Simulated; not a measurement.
Reactions of `CC(F)([SiH3])[SiH3]`.

Computed with an electronic-structure code on PBE0-D4/def2-TZVP structures; ΔE is electronic, products minus reactants. CCSD(T)/CBS adds triple-zeta CCSD(T) − MP2 to the extrapolated MP2 energy (def2 sets, frozen cores). This one scheme is used for every species, atoms too. DFT in def2-TZVPP. No spin–orbit coupling; open shells (•) take unrestricted orbitals. Spin–orbit coupling would lower the free atoms: a little for C, F, Si. Elements past krypton have def2 core potentials. For Ga, In outer-core shells are correlated without core-valence functions, so the limit isn't a true one: a few kJ/mol of doubt a bond, and 10 to 20 or more in all where bonds break to atoms. Scalar relativity is left out up to krypton. One conformer a species, not always the lowest.

```
                                                                                          reaction  ωB97X-V (kcal/mol)  ωB97M-V (kcal/mol)  PBE0-D4 (kcal/mol)  CCSD/CBS(def2) (kcal/mol)
                           `CC(F)([SiH3])[SiH3]` + `OP[SiH3]` → `OP([SiH3])[SiH3]` + `CC(F)[SiH3]`                -8.3                -7.8               -10.2                       -8.4
              `CC(F)([SiH3])[SiH3]` + `[NH2][GaH][SiH3]` → `[SiH3][NH][GaH][SiH3]` + `CC(F)[SiH3]`               -16.6               -16.3               -16.0                      -17.8
                                                 `CC(F)([SiH3])[SiH3]` + H₂ → `CC(F)[SiH3]` + SiH₄                -9.7                -8.9                -9.2                      -10.3
`CC(F)([SiH3])[SiH3]` + `[OH][In]([Cl])[O][SiH3]` → `[SiH3][O][In]([Cl])[O][SiH3]` + `CC(F)[SiH3]`               -27.7               -27.1               -25.7                      -29.4
                                 `CC(F)([SiH3])[SiH3]` + `BNC=C` → `BN([SiH3])C=C` + `CC(F)[SiH3]`               -10.9               -10.8                -9.8                      -12.2
                                                        `CC(F)([SiH3])[SiH3]` → `CC[SiH](F)[SiH3]`               -55.6               -55.0               -57.4                      -58.5
                                         `CC(F)([SiH3])[SiH3]` + NH₃ → `NC(F)([SiH3])[SiH3]` + CH₄                -1.0                -0.8                -0.9                        1.0
                                                  `CC(F)([SiH3])[SiH3]` → 2 C• + F• + 9 H• + 2 Si•              1138.5              1134.5              1126.0                     1120.0
                                                  `CC(F)([SiH3])[SiH3]` → `CC(F)[SiH3]` + `[SiH2]`                54.7                51.6                55.0                       50.8
                                   `CC(F)([SiH3])[SiH3]` + SiH₄ → `FC([SiH3])([SiH3])[SiH3]` + CH₄                -7.8                -8.5                -8.8                       -8.1
```

(1) Give the CCSD(T)/CBS values in the same order. (Best estimate.)

Largest T1 diagnostic: 0.015, for `[OH][In]([Cl])[O][SiH3]`.

Results:

(1) The calculation gave: -8.4, -17.0, -8.7, -28.0, -11.8, -57.7, 0.8, 1132.5, 52.4, -8.5 kcal/mol.

Wall-clock times of runs on species here (2 to 14 atoms): PBE0-D4/def2-TZVPP single point (18 runs), 0.05 to 18 s each on 2 to 4 threads, plus one NVIDIA H100 GPU for 2 of the runs; B97M-V/def2-TZVPP single point (13 runs), 0.15 to 31 s each on 2 to 4 threads, plus one NVIDIA H100 GPU for one of the runs; wB97X-V/def2-TZVPP single point (18 runs), 0.15 to 36 s each on 2 to 4 threads, plus one NVIDIA H100 GPU for 2 of the runs; PBE0-D4/def2-TZVP relaxation (18 runs), 0.15 s to 3.7 min each on 2 to 4 threads, plus one NVIDIA H100 GPU for 3 of the runs; CCSD(T)/def2-TZVPP single point (18 runs), 0.1 s to 12 min each on 2 to 4 threads, plus one NVIDIA H100 GPU for 3 of the runs; PBE0-D4/def2-TZVP vibrational analysis (12 runs), 0.15 s to 4.5 min each on 2 to 4 threads, plus one NVIDIA H100 GPU for one of the runs. They ran on various AMD EPYC, Arm Neoverse and Intel Xeon processors (where recorded). Some hosts and some GPUs were shared with other jobs. The program was a development build.
